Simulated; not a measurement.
Born–Oppenheimer molecular dynamics of F4HSi (6 atoms, charge 0, multiplicity 2). It starts at the highest image of a converged band. Of that band: A vibrational analysis at the climbing image gives one clearly imaginary mode, 41i cm⁻¹: a first-order saddle point.

Theory: UKS PBE0-D4/6-31G* in the program.

```json
{
 "ensemble": "NVE (velocity Verlet)",
 "time step": "0.5 fs",
 "steps asked": "200",
 "starting velocities drawn for": "300 K",
 "seed": "5749"
}
```

First frame:

```xyz
6
Properties=species:S:1:pos:R:3
Si 0.088 -0.404 -0.116
F 0.390 -0.174 2.630
F 1.167 0.029 -1.210
F -0.457 0.980 0.524
F -1.167 -1.050 -0.863
H -0.019 0.619 2.346
```

**Question.** What does the run give?

**Answer.** The run went to its last step.

```yaml
steps_done: 200
time_covered: 100 fs
mean_temperature_over_the_second_half: 146 K
spread_of_the_potential_energy_over_the_second_half: 3.3 meV per atom
mean_potential_energy_of_the_second_half_above_the_start: 13.4 meV per atom
```

The conserved energy stayed within 0.22 meV per atom of its start (net change 0.05 meV per atom), so the integration is sound. A run of 0.1 ps of so small a system gives no equilibrium averages.

**Question.** What happens to the structure?

**Answer.** Between its relaxed ends the band would form F2–H6 and break Si1–F2. These pairs go: F2–H6 0.94 → 0.95 Å, Si1–F2 2.77 → 2.71 Å. In the last frame they stand as after the step (other bonds may differ from the relaxed reactants and products). It ends as F3Si + FH. Pairs count as bonded within 1.25 times the sum of covalent radii (0.12 Å more for H–H). The details hang on the random start.

**Question.** How do temperature and energy run in time?

**Answer.** 
| time (fs) | T (K) | potential energy less start (eV) | conserved less start (meV/atom) |
| --- | --- | --- | --- |
| 0 | 300 | 0.000 | 0.00 |
| 5 | 198 | 0.053 | 0.10 |
| 10 | 107 | 0.101 | 0.20 |
| 15 | 133 | 0.088 | 0.16 |
| 20 | 136 | 0.085 | 0.03 |
| 25 | 89 | 0.109 | 0.01 |
| 30 | 89 | 0.110 | 0.11 |
| 35 | 141 | 0.084 | 0.18 |
| 40 | 150 | 0.079 | 0.17 |
| 45 | 177 | 0.064 | 0.07 |
| 50 | 207 | 0.048 | 0.02 |
| 55 | 179 | 0.063 | 0.06 |
| 60 | 164 | 0.071 | 0.12 |
| 65 | 154 | 0.077 | 0.18 |
| 70 | 151 | 0.078 | 0.14 |
| 75 | 147 | 0.079 | 0.06 |
| 80 | 174 | 0.065 | 0.03 |
| 85 | 141 | 0.083 | 0.09 |
| 90 | 48 | 0.131 | 0.19 |
| 95 | 92 | 0.109 | 0.14 |
| 100 | 184 | 0.061 | 0.05 |

The run took 6.3 min on 2 threads of Arm Neoverse V2 (shared host), peak memory 0.2 GiB.
